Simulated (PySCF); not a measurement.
Isomers of C5H7FSi2, one GFN2-xTB conformer each. Single-point energies are computed at PBE0/pcSseg-1 (PySCF, gas phase, no added dispersion term), electronic only.

```
                     SMILES  GFN2-xTB relative energy (kJ/mol)
       CC#C[SiH2]C#C[SiH2]F                                0.0
       FCC#C[SiH2]C#C[SiH3]                              195.9
C#C[C@@H]1[SiH2][SiH2]C=C1F                              127.5
       C#C[SiH2][SiH2]C#CCF                              252.3
```

Conformers: `[CH:1]#[C:2][C@@H:3]1[SiH2:4][SiH2:5][CH:6]=[C:7]1[F:8]` with C2–C3–Si4–Si5 -104°, C3–Si4–Si5–C6 -11°, Si4–Si5–C6–C7 7°, C2–C3–C7–C6 105°; `[CH:1]#[C:2][SiH2:3][SiH2:4][C:5]#[C:6][CH2:7][F:8]` with C2–Si3–Si4–C5 180°.

Task: What does PBE0/pcSseg-1 give for the same structures?

Result: 
```csv
SMILES,PBE0/pcSseg-1 E (Eh),PBE0/pcSseg-1 (kJ/mol),GFN2-xTB (kJ/mol),point group
CC#C[SiH2]C#C[SiH2]F,-872.89608,0.0,0.0,near Cs
C#C[C@@H]1[SiH2][SiH2]C=C1F,-872.84871,124.4,127.5,C1
FCC#C[SiH2]C#C[SiH3],-872.81586,210.6,195.9,Cs
C#C[SiH2][SiH2]C#CCF,-872.80584,236.9,252.3,Cs
```

Both levels put the same isomer lowest; measured from each level's own lowest isomer, the values differ by up to 15.4 kJ/mol (C#C[SiH2][SiH2]C#CCF: 252.3 against 236.9). As drawn, the lowest has an Si–F bond, which the highest lacks; the highest has an Si–Si bond, which the lowest lacks.

Task: Which frontier levels, dipoles and rotational constants go with these structures?

Result: 
| SMILES | HOMO (eV, PBE0/pcSseg-1) | LUMO (eV) | dipole (D) | A, B, C (MHz) |
| --- | --- | --- | --- | --- |
| CC#C[SiH2]C#C[SiH2]F | -7.91 | -1.09 | 3.47 | 3319, 401.9, 362.4 |
| C#C[C@@H]1[SiH2][SiH2]C=C1F | -7.57 | -0.49 | 1.69 | 1806, 1279, 920.7 |
| FCC#C[SiH2]C#C[SiH3] | -8.11 | -0.86 | 1.96 | 2890, 385.5, 343.7 |
| C#C[SiH2][SiH2]C#CCF | -7.93 | -0.73 | 1.69 | 4226, 432.6, 396.9 |

Run times: 4 timed runs behind this (PBE0/pcSseg-1 NMR shielding; inputs of 15 atoms) took 29 to 53 s of wall time each, on one thread of Arm Neoverse N1 or Arm Neoverse V2. The hosts were shared with other jobs.
